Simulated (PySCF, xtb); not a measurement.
Ga2(mu-F)2(H)4 (F₂Ga₂H₄), SMILES [F][GaH2].[F][GaH2] (of the two monomers; the molecule is their bridged dimer), neutral, multiplicity 1.

Harmonic wavenumbers (cm⁻¹) from xtb 6.7.1 with GFN2-xTB at its own minimum, in rising order: 72, 129, 160, 252, 279, 292, 297, 315, 368, 394, 457, 473, 585, 595, 1770, 1773, 1774, 1787.

Task: What does B3LYP-D3(BJ)/def2-SVP in PySCF give at its own minimum? (Estimate from the structure and the level; the computed values follow.)

Result: 87, 222, 326, 401, 406, 434, 456, 480, 482, 541, 677, 696, 718, 736, 2009, 2014, 2026, 2029. Paired by order, the mean absolute difference is 165 cm⁻¹ and the zero-point energies are 16.8 and 21.1 kcal/mol.
